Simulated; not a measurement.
Reactions of CH4Cl2OSi, SMILES `O[SiH](Cl)CCl`.

Gas-phase electronic energies from the program, PBE0-D4/def2-TZVP geometries. CCSD(T)/CBS is the MP2 limit (def2-TZVPP, def2-QZVPP) plus CCSD(T) − MP2 in def2-TZVPP, frozen cores. This one scheme is used for every species. DFT in def2-TZVPP. For Ge outer-core shells are correlated without core-valence functions, which leaves a few kJ/mol of doubt a bond. Scalar relativity is left out up to krypton. One conformer a species, not always the lowest.

```json
{"reaction": "`O[SiH](Cl)CCl` + NH₃ → `N[SiH](O)CCl` + HCl", "PBE-D4 (eV)": "0.46", "B2PLYP (eV)": "0.42", "CCSD/CBS(def2) (eV)": "0.42"}
{"reaction": "`O[SiH](Cl)CCl` → `CCl` + `O[Si]Cl`", "PBE-D4 (eV)": "1.27", "B2PLYP (eV)": "1.24", "CCSD/CBS(def2) (eV)": "1.39"}
{"reaction": "`O[SiH](Cl)CCl` + H₂S → `O[SiH](S)CCl` + HCl", "PBE-D4 (eV)": "0.38", "B2PLYP (eV)": "0.46", "CCSD/CBS(def2) (eV)": "0.45"}
{"reaction": "`O[SiH](Cl)CCl` + `N[SiH](O)F` → `O[Si@H](F)N[Si@H](O)Cl` + `CCl`", "PBE-D4 (eV)": "-0.81", "B2PLYP (eV)": "-0.88", "CCSD/CBS(def2) (eV)": "-0.87"}
{"reaction": "`O[SiH](Cl)CCl` → `CO[SiH](Cl)Cl`", "PBE-D4 (eV)": "-0.78", "B2PLYP (eV)": "-0.86", "CCSD/CBS(def2) (eV)": "-0.83"}
{"reaction": "`O[SiH](Cl)CCl` + `C=C=CN` → `N[SiH](Cl)CCl` + `C=C=CO`", "PBE-D4 (eV)": "0.56", "B2PLYP (eV)": "0.61", "CCSD/CBS(def2) (eV)": "0.61"}
{"reaction": "`O[SiH](Cl)CCl` + H₂ → `O[SiH2]CCl` + HCl", "PBE-D4 (eV)": "0.97", "B2PLYP (eV)": "0.91", "CCSD/CBS(def2) (eV)": "0.91"}
{"reaction": "`O[SiH](Cl)CCl` + `O[SiH](F)[SiH2][SiH3]` → `O[Si@H](Cl)[Si@@H](O)F` + `[SiH3][SiH2]CCl`", "PBE-D4 (eV)": "0.25", "B2PLYP (eV)": "0.26", "CCSD/CBS(def2) (eV)": "0.28"}
{"reaction": "`O[SiH](Cl)CCl` + `C[CH2][GeH3]` → `O[SiH](Cl)[GeH3]` + `CCCCl`", "PBE-D4 (eV)": "-0.08", "B2PLYP (eV)": "0.01", "CCSD/CBS(def2) (eV)": "0.04"}
{"reaction": "`O[SiH](Cl)CCl` + `O[SiH](O)S[SiH](O)O` → `O[SiH](O)S[SiH](O)Cl` + `O[SiH](O)CCl`", "PBE-D4 (eV)": "0.12", "B2PLYP (eV)": "0.10", "CCSD/CBS(def2) (eV)": "0.08"}
```

Give the CCSD(T)/CBS values in the same order. (An estimate is asked.)

The program gave: 0.42, 1.41, 0.43, -0.87, -0.80, 0.61, 0.96, 0.28, 0.04, 0.09 eV.

Largest T1 diagnostic: 0.014, for `O[Si]Cl`.

Wall times of runs on species here (2 to 13 atoms): PBE-D4/def2-TZVPP single point (25 runs), 0.1 to 14 s each on 2 to 4 threads, plus one NVIDIA H100 GPU for 3 of the runs; CCSD(T)/def2-QZVPP single point (8 runs), 0.15 to 39 s each on 2 threads, plus one NVIDIA H100 GPU for 2 of the runs; PBE0-D4/def2-TZVP relaxation (25 runs), 0.15 s to 1.9 min each on 2 to 4 threads, plus one NVIDIA H100 GPU for 3 of the runs; PBE0-D4/def2-TZVP vibrational analysis (17 runs), 0.15 s to 3.6 min each on 2 to 4 threads. They ran on various AMD EPYC, Arm Neoverse and Intel Xeon processors (where recorded). Some hosts and some GPUs were shared with other jobs. The program was a development build.
